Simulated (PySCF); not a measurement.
The multiplicity was assumed; other spin states weren't computed. The geometry has D8h symmetry (within 0.05 Å) and had no frequency check at the DFT level, so a distortion to lower symmetry isn't ruled out.

```xyz
16

B      3.2059    -0.0053    -0.0020
N      3.1753     1.3086    -0.0038
B      2.2720     2.2633    -0.0049
N      1.3205     3.1699    -0.0056
B      0.0067     3.2056    -0.0050
N     -1.3072     3.1735    -0.0032
B     -2.2620     2.2703    -0.0017
N     -3.1690     1.3191    -0.0011
B     -3.2061     0.0053     0.0022
N     -3.1753    -1.3086     0.0038
B     -2.2719    -2.2631     0.0047
N     -1.3204    -3.1698     0.0061
B     -0.0066    -3.2058     0.0051
N      1.3073    -3.1738     0.0044
B      2.2619    -2.2704     0.0017
N      3.1687    -1.3190    -0.0006
```

Charge 0, multiplicity 1.

Q: Give the Mulliken and meta-Löwdin atomic charges from PySCF 2.14.0 with PBE0-D3(BJ)/def2-SVP // CAM-B3LYP-D3(BJ)/def2-SVP.

A: 
```tsv
atom	Mulliken (e)	meta-Löwdin (e)
B1	0.03	0.37
N2	-0.03	-0.37
B3	0.03	0.37
N4	-0.03	-0.37
B5	0.03	0.37
N6	-0.03	-0.37
B7	0.03	0.37
N8	-0.03	-0.37
B9	0.03	0.37
N10	-0.03	-0.37
B11	0.03	0.37
N12	-0.03	-0.37
B13	0.03	0.37
N14	-0.03	-0.37
B15	0.03	0.37
N16	-0.03	-0.37
```
